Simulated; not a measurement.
The numbers below are computed, except where a source is named.
Bh2+, configuration [Rn] 5f14 6d3.5 7s1 7p0.5 (fractional occupations, a model configuration).

Code: a radial shooting solver on a logarithmic mesh with Libxc functionals. Model: Dirac Kohn-Sham, PBE, spin-unpolarised, spherical densities, point nucleus; open shells fill j = l - 1/2 first.

Energy parts (Ry):
| part | energy |
|---|---|
| total | -83768.6716 |
| kinetic | 115771.3669 |
| electron-nucleus | -228409.0679 |
| Hartree | 30152.6259 |
| exchange-correlation | -1283.5966 |

Orbitals (lengths in bohr, moments of r in powers of bohr; r(90%) holds 90 % of the orbital's charge):
| orbital | occ. | eigenvalue (Ry) | <1/r> | r(90%) | small-component weight |
|---|---|---|---|---|---|
| 1s1/2 | 2 | -12508.42 | 169.7 | 0.0201 | 1.85e-01 |
| 2s1/2 | 2 | -2487.039 | 44.62 | 0.0703 | 4.51e-02 |
| 2p1/2 | 2 | -2406.094 | 44.30 | 0.0599 | 4.52e-02 |
| 2p3/2 | 4 | -1787.197 | 27.21 | 0.0767 | 3.52e-02 |
| 3s1/2 | 2 | -657.8957 | 15.74 | 0.171 | 1.58e-02 |
| 3p1/2 | 2 | -621.8358 | 15.57 | 0.164 | 1.57e-02 |
| 3p3/2 | 4 | -473.6910 | 11.02 | 0.195 | 1.27e-02 |
| 3d3/2 | 4 | -421.5886 | 10.92 | 0.173 | 1.26e-02 |
| 3d5/2 | 6 | -394.9719 | 10.19 | 0.181 | 1.20e-02 |
| 4s1/2 | 2 | -183.5198 | 6.704 | 0.356 | 6.04e-03 |
| 4p1/2 | 2 | -166.7358 | 6.564 | 0.355 | 5.93e-03 |
| 4p3/2 | 4 | -125.3200 | 5.014 | 0.412 | 4.79e-03 |
| 4d3/2 | 4 | -100.3440 | 4.845 | 0.411 | 4.56e-03 |
| 4d5/2 | 6 | -93.37468 | 4.584 | 0.426 | 4.32e-03 |
| 4f5/2 | 6 | -60.50689 | 4.362 | 0.412 | 3.97e-03 |
| 4f7/2 | 8 | -58.49810 | 4.264 | 0.419 | 3.86e-03 |
| 5s1/2 | 2 | -46.05279 | 3.070 | 0.699 | 2.21e-03 |
| 5p1/2 | 2 | -38.89128 | 2.946 | 0.721 | 2.09e-03 |
| 5p3/2 | 4 | -27.51162 | 2.345 | 0.840 | 1.64e-03 |
| 5d3/2 | 4 | -17.41013 | 2.133 | 0.918 | 1.40e-03 |
| 5d5/2 | 6 | -15.76997 | 2.026 | 0.957 | 1.31e-03 |
| 5f5/2 | 6 | -4.20284 | 1.596 | 1.26 | 8.56e-04 |
| 5f7/2 | 8 | -3.90270 | 1.552 | 1.30 | 8.18e-04 |
| 6s1/2 | 2 | -8.58747 | 1.315 | 1.49 | 5.93e-04 |
| 6p1/2 | 2 | -6.24524 | 1.191 | 1.64 | 4.99e-04 |
| 6p3/2 | 4 | -4.18887 | 0.9344 | 2.00 | 3.36e-04 |
| 6d3/2 | 3.5 | -1.71519 | 0.6737 | 2.85 | 1.74e-04 |
| 6d5/2 | 0 | -1.56716 | 0.6306 | 3.03 | 1.53e-04 |
| 7s1/2 | 1 | -1.71358 | 0.4977 | 3.66 | 1.00e-04 |
| 7p1/2 | 0.5 | -1.22156 | 0.4181 | 4.35 | 7.11e-05 |
| 7p3/2 | 0 | -0.97188 | 0.3451 | 5.17 | 5.13e-05 |

The highest occupied level is 7p1/2 at -16.620 eV. The configuration is held as typed, so some empty levels lie below it. Summed over all electrons, <r^2> = 63.09 bohr^2, which gives a Langevin (diamagnetic) susceptibility term of -50 x 10^-6 cm^3/mol.

Timing: the run behind this needed 0.24 s on one thread (processor not recorded).
